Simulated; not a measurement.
Program: an electronic-structure code.

input.yaml

```yaml
crystal:
  periodic: [false, false, false]
  atoms:
    - { symbol: Ge, position_ang: [0.27097, 0.0, 0.191748] }
    - { symbol: H, position_ang: [0.192502, 0.0, 1.723635] }
    - { symbol: H, position_ang: [1.689186, 0.0, -0.392633] }
    - { symbol: Cl, position_ang: [-0.753978, 1.767955, -0.533126] }
    - { symbol: Cl, position_ang: [-0.753978, -1.767955, -0.533126] }
basis:
  gaussian: { orbitals: def2-SVP }
hamiltonian:
  xc: b3lyp
neb:
  order_check: false
  images: 5
  f_tol: 0.2
  max_iterations: 8
  final_atoms:
    - { symbol: Ge, position_ang: [-0.8261667, -1.0e-07, -0.58918386] }
    - { symbol: H, position_ang: [2.49172515, -1.945e-05, 2.23032026] }
    - { symbol: H, position_ang: [2.92968601, 1.986e-05, 1.60831328] }
    - { symbol: Cl, position_ang: [-1.97526274, 1.70900884, -1.39648749] }
    - { symbol: Cl, position_ang: [-1.97527972, -1.70900916, -1.39646419] }
  initial_path: idpp
  optimiser: bfgs
```

Command:

```bash
$ dft run input.yaml --threads 2 --pin off --max-ram 3072MiB --backend cpu --events-out ev --progress --plain --runs-dir out
```

**Question.** Does this input run?

**Answer.** The program refused the input.

```
Error: YAML parse error: error: line 25 column 14: unknown variant `bfgs`, expected one of quadratic_models, fire, lbfgs
  --> <input>:25:14
   |
23 |     - { symbol: Cl, position_ang: [-1.97527972, -1.70900916, -1.39646419] }
24 |   initial_path: idpp
25 |   optimiser: bfgs
   |              ^ unknown variant `bfgs`, expected one of quadratic_models, fire, lbfgs
```

The B3LYP/def2-SVP path search behind this (5 atoms in its input) lasted 0.02 s of wall time on 2 threads of Intel Xeon Platinum 8488C (Sapphire Rapids). The host was shared with other jobs. The program was a development build.
